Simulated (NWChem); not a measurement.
System: CH$_{6}$AsBO; SMILES CB(O)[AsH2]

Here is an NWChem input.

```
start job
memory heap 200 mb stack 900 mb global 1100 mb
geometry units angstroms noautoz
  B      0.093915    -1.044646     0.001252
  As     0.070885     1.017607     0.111845
  H     -0.888907     1.184743    -1.055792
  H      1.310501     1.238938    -0.750039
  C     -1.249889    -1.854362     0.015125
  H     -2.010554    -1.409988     0.675601
  H     -1.092148    -2.906198     0.298465
  H     -1.680386    -1.842626    -1.002142
  O      1.258952    -1.734259    -0.011834
  H      2.046138    -1.182715    -0.061189
end
basis spherical
  * library 6-31g*
end
dft
  xc b3lyp
  iterations 150
  vectors input atomic output neutral.movecs
end
task dft energy
charge 1
dft
  odft
  mult 2
  vectors input atomic output cation.movecs
end
task dft energy
```

Output (shortened):

```
             Northwest Computational Chemistry Package (NWChem) 7.3.0
             --------------------------------------------------------

 C1  symmetry detected

                             Geometry "geometry" -> ""
                             -------------------------

 Output coordinates in angstroms (scale by  1.889725989 to convert to a.u.)

  No.       Tag          Charge          X              Y              Z
 ---- ---------------- ---------- -------------- -------------- --------------
    1 B                    5.0000     0.06876959    -1.01668155     0.00199849
    2 As                  33.0000    -0.01107489     1.04658521     0.04894285
    3 H                    1.0000    -0.96017446     1.15196443    -1.13453360
    4 H                    1.0000     1.23294135     1.27533498    -0.80462403
    5 C                    6.0000    -1.25285444    -1.86192087     0.02484738
    6 H                    1.0000    -2.03347677    -1.41858560     0.66233517
    7 H                    1.0000    -1.07049510    -2.89997688     0.34219191
    8 H                    1.0000    -1.67061684    -1.89282181    -0.99731565
    9 O                    8.0000     1.25199254    -1.67437007     0.02385744
   10 H                    1.0000     2.02463150    -1.10333337    -0.03310412

 Effective nuclear repulsion energy (a.u.)     233.3017876513

                                 NWChem DFT Module
                                 -----------------

 Summary of "ao basis" -> "ao basis" (spherical)
 ------------------------------------------------------------------------------
       Tag                 Description            Shells   Functions and Types
 ---------------- ------------------------------  ------  ---------------------
 B                           6-31g*                  6       14   3s2p1d
 As                          6-31g*                 12       32   5s4p3d
 H                           6-31g*                  2        2   2s
 C                           6-31g*                  6       14   3s2p1d
 O                           6-31g*                  6       14   3s2p1d

            General Information
            -------------------
          SCF calculation type: DFT
          Wavefunction type:  closed shell.
          No. of atoms     :    10
          No. of electrons :    58
           Alpha electrons :    29
            Beta electrons :    29
          Charge           :     0
          Spin multiplicity:     1
          Use of symmetry is: off; symmetry adaption is: off
          Maximum number of iterations: 150
          AO basis - number of functions:    86
                     number of shells:    42
          Convergence on energy requested:  1.00D-06
          Convergence on density requested:  1.00D-05
          Convergence on gradient requested:  5.00D-04

              XC Information
              --------------
                         B3LYP Method XC Potential
                     Hartree-Fock (Exact) Exchange  0.200
                        Slater Exchange Functional  0.800 local
                    Becke 1988 Exchange Functional  0.720 non-local
              Lee-Yang-Parr Correlation Functional  0.810
                  VWN I RPA Correlation Functional  0.190 local

             Grid Information
             ----------------
          Grid used for XC integration:  medium
          Radial quadrature: Mura-Knowles
          Angular quadrature: Lebedev.
          Tag              B.-S. Rad. Rad. Pts. Rad. Cut. Ang. Pts.
          ---              ---------- --------- --------- ---------
          B                   0.85       49           8.0       434
          As                  1.15      112          10.0       590
          H                   0.35       45          12.0       434
          C                   0.70       49          10.0       434
          O                   0.60       49          10.0       434
          Grid pruning is: on
          Number of quadrature shells:   529
          Spatial weights used:  Erf1

      Superposition of Atomic Density Guess
      -------------------------------------

 Sum of atomic energies:       -2373.77553778

      Non-variational initial energy
      ------------------------------

 Total energy =   -2375.571931
 1-e energy   =   -3766.653912
 2-e energy   =    1157.780194
 HOMO         =      -0.267690
 LUMO         =       0.048038

   convergence    iter        energy       DeltaE   RMS-Dens  Diis-err
 ---------------- ----- ----------------- --------- --------- ---------
 d= 0,ls=0.0,diis     1  -2377.3938518857 -2.61D+03  1.15D-02  5.83D-01
 d= 0,ls=0.0,diis     2  -2377.3847997458  9.05D-03  6.35D-03  8.37D-01
 d= 0,ls=0.0,diis     3  -2377.4606495877 -7.58D-02  1.52D-03  5.81D-02
 d= 0,ls=0.0,diis     4  -2377.4657297573 -5.08D-03  5.15D-04  4.08D-03
 d= 0,ls=0.0,diis     5  -2377.4661087256 -3.79D-04  1.23D-04  1.68D-04
  Resetting Diis
 d= 0,ls=0.0,diis     6  -2377.4661290161 -2.03D-05  1.92D-05  2.47D-06
 d= 0,ls=0.0,diis     7  -2377.4661293644 -3.48D-07  9.53D-06  1.97D-07

         Total DFT energy =    -2377.466129364435
      One electron energy =    -3770.551072339533
           Coulomb energy =     1263.237876373742
    Exchange-Corr. energy =     -103.454721049927
 Nuclear repulsion energy =      233.301787651283

 Numeric. integr. density =       58.000013238646

                       DFT Final Molecular Orbital Analysis
                       ------------------------------------

 Vector   27  Occ=2.000000D+00  E=-3.550223D-01
              MO Center=  1.1D-02,  4.3D-01, -4.7D-01, r^2= 3.7D+00
   Bfn.  Coefficient  Atom+Function         Bfn.  Coefficient  Atom+Function
  ----- ------------  ---------------      ----- ------------  ---------------
    25      0.403285   2 As px               48     -0.240614   3 H  s
    47     -0.222215   3 H  s                50      0.211214   4 H  s
    49      0.190722   4 H  s                74     -0.188968   9 O  py
    21     -0.176853   2 As px                3     -0.143888   1 B  px
    54      0.130582   5 C  py               78     -0.117157   9 O  py

 Vector   28  Occ=2.000000D+00  E=-3.002517D-01
              MO Center=  1.1D-02,  9.0D-02, -2.9D-02, r^2= 3.6D+00
   Bfn.  Coefficient  Atom+Function         Bfn.  Coefficient  Atom+Function
  ----- ------------  ---------------      ----- ------------  ---------------
    27      0.388558   2 As pz               24     -0.317164   2 As s
    26     -0.222875   2 As py                4      0.197056   1 B  py
    50     -0.180637   4 H  s                74     -0.174137   9 O  py
    23     -0.169036   2 As pz               48     -0.153713   3 H  s
    54     -0.151778   5 C  py               49     -0.149349   4 H  s

 Vector   29  Occ=2.000000D+00  E=-2.446819D-01
              MO Center=  9.8D-04,  5.9D-01,  1.3D-01, r^2= 3.2D+00
   Bfn.  Coefficient  Atom+Function         Bfn.  Coefficient  Atom+Function
  ----- ------------  ---------------      ----- ------------  ---------------
    26      0.471905   2 As py               27      0.319378   2 As pz
     4     -0.249400   1 B  py               24     -0.249641   2 As s
    30      0.217589   2 As py               22     -0.195349   2 As py
    31      0.176433   2 As pz               74      0.174337   9 O  py
    23     -0.135895   2 As pz               78      0.124063   9 O  py

 Vector   30  Occ=0.000000D+00  E=-1.613738D-03
              MO Center=  4.0D-02, -5.4D-01, -7.3D-02, r^2= 3.5D+00
   Bfn.  Coefficient  Atom+Function         Bfn.  Coefficient  Atom+Function
  ----- ------------  ---------------      ----- ------------  ---------------
     9      0.508177   1 B  pz               48      0.467353   3 H  s
     5      0.443784   1 B  pz               30     -0.290790   2 As py
    70      0.291840   8 H  s                79     -0.276511   9 O  pz
    75     -0.250445   9 O  pz               24      0.244316   2 As s
     6     -0.222188   1 B  s                50      0.204166   4 H  s

 Vector   31  Occ=0.000000D+00  E= 2.948637D-02
              MO Center=  2.6D-01,  7.4D-01,  4.3D-02, r^2= 4.1D+00
   Bfn.  Coefficient  Atom+Function         Bfn.  Coefficient  Atom+Function
  ----- ------------  ---------------      ----- ------------  ---------------
    29      0.894000   2 As px               50     -0.836374   4 H  s
    48      0.718102   3 H  s                25      0.427702   2 As px
    76     -0.279719   9 O  s                86      0.255353  10 H  s
    28      0.249472   2 As s                 9     -0.185286   1 B  pz
     8     -0.175202   1 B  py               49     -0.166684   4 H  s

 Vector   32  Occ=0.000000D+00  E= 4.235099D-02
              MO Center=  3.4D-01,  1.1D-01,  6.4D-02, r^2= 5.3D+00
   Bfn.  Coefficient  Atom+Function         Bfn.  Coefficient  Atom+Function
  ----- ------------  ---------------      ----- ------------  ---------------
    30      0.764260   2 As py                6      0.724568   1 B  s
    86     -0.671030  10 H  s                50     -0.537694   4 H  s
    28     -0.513753   2 As s                 8      0.476604   1 B  py
    76      0.422314   9 O  s                56      0.408667   5 C  s
    66     -0.362201   6 H  s                31     -0.338542   2 As pz

     Multipole analysis of the density
     ---------------------------------

     L   x y z        total         alpha         beta         nuclear
     -   - - -        -----         -----         ----         -------
     0   0 0 0     -0.000000    -29.000000    -29.000000     58.000000

     1   1 0 0      0.312544      0.156272      0.156272      0.000000
     1   0 1 0     -0.127744     -0.063872     -0.063872      0.000000
     1   0 0 1     -0.239938     -0.119969     -0.119969      0.000000

[...]
```

Level: B3LYP/6-31G* (spherical d), vertical spin-unrestricted ions. Coordinates come from a PBE0/def2-SVP optimisation.
